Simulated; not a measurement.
Bh3+, configuration [Rn] 5f14 6d3 7f1 (not the ground configuration).

Calculated with a radial shooting solver on a logarithmic mesh with Libxc functionals: Dirac Kohn-Sham, PBE, spin-unpolarised, spherical densities, point nucleus; open shells fill j = l - 1/2 first.

Energy parts (eV):
part                       energy
total                 -1139679.86
kinetic                1575073.76
electron-nucleus      -3105776.87
Hartree                 408472.65
exchange-correlation    -17449.40

Orbitals (lengths in bohr, moments of r in powers of bohr; r(max) is where P^2 peaks):
| orbital | occ. | eigenvalue (eV) | r(max) | small-component weight |
|---|---|---|---|---|
| 1s1/2 | 2 | -170203.1 | 0.005883 | 1.85e-01 |
| 2s1/2 | 2 | -33855.14 | 0.03761 | 4.51e-02 |
| 2p1/2 | 2 | -32753.85 | 0.02535 | 4.52e-02 |
| 2p3/2 | 4 | -24333.30 | 0.03652 | 3.52e-02 |
| 3s1/2 | 2 | -8968.284 | 0.1077 | 1.58e-02 |
| 3p1/2 | 2 | -8477.671 | 0.09868 | 1.57e-02 |
| 3p3/2 | 4 | -6462.045 | 0.1205 | 1.27e-02 |
| 3d3/2 | 4 | -5753.163 | 0.09143 | 1.26e-02 |
| 3d5/2 | 6 | -5391.020 | 0.09686 | 1.20e-02 |
| 4s1/2 | 2 | -2514.050 | 0.2386 | 6.04e-03 |
| 4p1/2 | 2 | -2285.693 | 0.2337 | 5.93e-03 |
| 4p3/2 | 4 | -1722.196 | 0.2740 | 4.79e-03 |
| 4d3/2 | 4 | -1382.380 | 0.2601 | 4.56e-03 |
| 4d5/2 | 6 | -1287.556 | 0.2707 | 4.32e-03 |
| 4f5/2 | 6 | -840.3627 | 0.2230 | 3.97e-03 |
| 4f7/2 | 8 | -813.0311 | 0.2275 | 3.86e-03 |
| 5s1/2 | 2 | -643.6731 | 0.4792 | 2.21e-03 |
| 5p1/2 | 2 | -546.2348 | 0.4865 | 2.09e-03 |
| 5p3/2 | 4 | -391.3975 | 0.5642 | 1.64e-03 |
| 5d3/2 | 4 | -253.9512 | 0.5884 | 1.40e-03 |
| 5d5/2 | 6 | -231.6309 | 0.6113 | 1.31e-03 |
| 5f5/2 | 6 | -74.1826 | 0.6805 | 8.58e-04 |
| 5f7/2 | 8 | -70.0861 | 0.6946 | 8.21e-04 |
| 6s1/2 | 2 | -133.7553 | 0.9750 | 5.95e-04 |
| 6p1/2 | 2 | -101.7921 | 1.038 | 5.02e-04 |
| 6p3/2 | 4 | -73.4391 | 1.241 | 3.44e-04 |
| 6d3/2 | 3 | -38.5443 | 1.531 | 1.96e-04 |
| 6d5/2 | 0 | -36.2158 | 1.610 | 1.77e-04 |
| 7f5/2 | 1 | -8.3799 | 7.399 | 2.02e-05 |
| 7f7/2 | 0 | -8.3268 | 7.451 | 2.03e-05 |

The highest occupied level is 7f5/2 at -8.380 eV. The configuration is held as typed, so some empty levels lie below it. The density falls to 0.001 e/bohr^3 at r = 3.48 bohr. Summed over all electrons, <r^2> = 104.2 bohr^2, which gives a Langevin (diamagnetic) susceptibility term of -82.5 x 10^-6 cm^3/mol.

The calculation behind this needed 0.31 s (wall time) on one thread (processor not recorded).
